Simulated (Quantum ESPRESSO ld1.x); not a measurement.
ld1.x (Quantum ESPRESSO 7.5) input

```
 &input
    atom='Np',
    iswitch=1,
    rel=2,
    dft='PZ',
    config='[Kr] 4d10 4f14 5s2 5p3',
    rel_dist='average',
    verbosity='high',
    lsmall=.true.,
    prefix='ld1',
    max_out_wfc=37,
    file_charge='ld1.rho',
 /
```

It prints, in part:

```
     Program LD1 v.7.5 starts

     --------------------------- All-electron run ----------------------------

     dirac relativistic calculation

     atomic number is 93.00
     dft =PZ   lsd =0 sic =0 latt =0  beta=0.20 tr2=1.0E-14
     Exchange-correlation= PZ
                           (   1   1   0   0   0   0   0)
     mesh =2143 r(mesh) =  99.82319 a.u. xmin = -8.00 dx = 0.00800
     1 Ry =  13.60569312 eV, c = 137.03599908

     n l j   nl                  e(Ry)          e(Ha)          e(eV)
     Spin orbit split results
     1 0 0.5 1S 1( 2.00)   -8792.656610124   -4396.328305062-119630.1875732
     2 0 0.5 2S 1( 2.00)   -1694.855552339    -847.427776169 -23059.6845329
     2 1 0.5 2P 1( 2.00)   -1637.018326287    -818.509163143 -22272.7689842
     2 1 1.5 2P 1( 4.00)   -1340.064220375    -670.032110187 -18232.5025475
     3 0 0.5 3S 1( 2.00)    -470.240188095    -235.120094047  -6397.9436933
     3 1 0.5 3P 1( 2.00)    -444.016360988    -222.008180494  -6041.1503492
     3 1 1.5 3P 1( 4.00)    -375.217245772    -187.608622886  -5105.0907004
     4 0 0.5 4S 1( 2.00)    -159.953008201     -79.976504100  -2176.2715437
     4 1 0.5 4P 1( 2.00)    -148.087132076     -74.043566038  -2014.8280745
     4 1 1.5 4P 1( 4.00)    -129.716554485     -64.858277243  -1764.8836333
     3 2 1.5 3D 1( 4.00)    -333.971912522    -166.985956261  -4543.9193535
     3 2 2.5 3D 1( 6.00)    -320.066639509    -160.033319754  -4354.7284761
     4 2 1.5 4D 1( 4.00)    -110.881789421     -55.440894710  -1508.6235998
     4 2 2.5 4D 1( 6.00)    -107.468710942     -53.734355471  -1462.1863014
     4 3 2.5 4F 1( 6.00)     -82.703742503     -41.351871252  -1125.2417406
     4 3 3.5 4F 1( 8.00)     -81.780831318     -40.890415659  -1112.6848943
     5 0 0.5 5S 1( 2.00)     -73.009947903     -36.504973952   -993.3509461
     5 1 0.5 5P 1( 1.00)     -67.994609562     -33.997304781   -925.1137917
     5 1 1.5 5P 1( 2.00)     -62.399621656     -31.199810828   -848.9901032
     Averaged results
     1 0     1S 1( 2.00)   -8792.656610124   -4396.328305062-119630.1875732
     2 0     2S 1( 2.00)   -1694.855552339    -847.427776169 -23059.6845329
     2 1     2P 1( 6.00)   -1439.048922345    -719.524461173 -19579.2580264
     3 0     3S 1( 2.00)    -470.240188095    -235.120094047  -6397.9436933
     3 1     3P 1( 6.00)    -398.150284177    -199.075142089  -5417.1105833
     4 0     4S 1( 2.00)    -159.953008201     -79.976504100  -2176.2715437
     4 1     4P 1( 6.00)    -135.840080349     -67.920040175  -1848.1984470
     3 2     3D 1(10.00)    -325.628748714    -162.814374357  -4430.4048270
     4 2     4D 1(10.00)    -108.833942333     -54.416971167  -1480.7612208
     4 3     4F 1(14.00)     -82.176364683     -41.088182342  -1118.0663998
     5 0     5S 1( 2.00)     -73.009947903     -36.504973952   -993.3509461
     5 1     5P 1( 3.00)     -64.264617624     -32.132308812   -874.3646661

     final scf error:  2.0E-15 reached in  26 iterations

     Etot =  -57067.866647 Ry,  -28533.933324 Ha, -776447.880785 eV

     Ekin =   70582.395239 Ry,   35291.197619 Ha,  960322.409505 eV
     Encl = -144215.078768 Ry,  -72107.539384 Ha,-1962146.105428 eV
     Eh   =   17452.053144 Ry,    8726.026572 Ha,  237447.279439 eV
     Exc  =    -887.236262 Ry,    -443.618131 Ha,  -12071.464302 eV

     normalization and overlap integrals

     s(1S/1S) =  1.000000  <r> =   0.0134  <r2> =    0.0003  r(max) =   0.0079
     LC norm =  0.86914290 + SC norm =  0.13085710 =  1.00000000
     s(2S/2S) =  1.000000  <r> =   0.0556  <r2> =    0.0037  r(max) =   0.0476
     LC norm =  0.96909339 + SC norm =  0.03090661 =  1.00000000
     s(2P/2P) =  1.000000  <r> =   0.0449  <r2> =    0.0026  r(max) =   0.0346
     LC norm =  0.96897497 + SC norm =  0.03102503 =  1.00000000
     s(2P/2P) =  1.000000  <r> =   0.0553  <r2> =    0.0037  r(max) =   0.0429
     LC norm =  0.97389101 + SC norm =  0.02610899 =  1.00000000
     s(3S/3S) =  1.000000  <r> =   0.1446  <r2> =    0.0241  r(max) =   0.1347
     LC norm =  0.98935812 + SC norm =  0.01064188 =  1.00000000
     s(3P/3P) =  1.000000  <r> =   0.1358  <r2> =    0.0216  r(max) =   0.1244
     LC norm =  0.98940256 + SC norm =  0.01059744 =  1.00000000
     s(3P/3P) =  1.000000  <r> =   0.1544  <r2> =    0.0277  r(max) =   0.1425
     LC norm =  0.99085248 + SC norm =  0.00914752 =  1.00000000
     s(4S/4S) =  1.000000  <r> =   0.3125  <r2> =    0.1103  r(max) =   0.2998
     LC norm =  0.99606995 + SC norm =  0.00393005 =  1.00000000
     s(4P/4P) =  1.000000  <r> =   0.3102  <r2> =    0.1096  r(max) =   0.2951
     LC norm =  0.99616815 + SC norm =  0.00383185 =  1.00000000
     s(4P/4P) =  1.000000  <r> =   0.3459  <r2> =    0.1358  r(max) =   0.3300
     LC norm =  0.99671977 + SC norm =  0.00328023 =  1.00000000
     s(3D/3D) =  1.000000  <r> =   0.1329  <r2> =    0.0207  r(max) =   0.1103
     LC norm =  0.99095250 + SC norm =  0.00904750 =  1.00000000
     s(3D/3D) =  1.000000  <r> =   0.1384  <r2> =    0.0223  r(max) =   0.1139
     LC norm =  0.99131186 + SC norm =  0.00868814 =  1.00000000
     s(4D/4D) =  1.000000  <r> =   0.3405  <r2> =    0.1334  r(max) =   0.3171
     LC norm =  0.99691662 + SC norm =  0.00308338 =  1.00000000
     s(4D/4D) =  1.000000  <r> =   0.3509  <r2> =    0.1413  r(max) =   0.3248
     LC norm =  0.99704730 + SC norm =  0.00295270 =  1.00000000
     s(4F/4F) =  1.000000  <r> =   0.3344  <r2> =    0.1297  r(max) =   0.2746
     LC norm =  0.99736730 + SC norm =  0.00263270 =  1.00000000
     s(4F/4F) =  1.000000  <r> =   0.3392  <r2> =    0.1333  r(max) =   0.2790
     LC norm =  0.99741993 + SC norm =  0.00258007 =  1.00000000
     s(5S/5S) =  1.000000  <r> =   0.6092  <r2> =    0.4135  r(max) =   0.5965
     LC norm =  0.99849023 + SC norm =  0.00150977 =  1.00000000
     s(5P/5P) =  1.000000  <r> =   0.6226  <r2> =    0.4333  r(max) =   0.6110
     LC norm =  0.99855937 + SC norm =  0.00144063 =  1.00000000
     s(5P/5P) =  1.000000  <r> =   0.6764  <r2> =    0.5108  r(max) =   0.6672
     LC norm =  0.99870848 + SC norm =  0.00129152 =  1.00000000

     LC charge = 64.24042456 + SC charge =  0.75957544 = 65.00000000

     ------------------------ End of All-electron run ------------------------
```

Run on one thread of a shared host, so times are rough (Intel(R) Xeon(R) Processor @ 2.60GHz): 0.76 s of CPU time, 1 s wall, 26 iterations on 2143 mesh points.
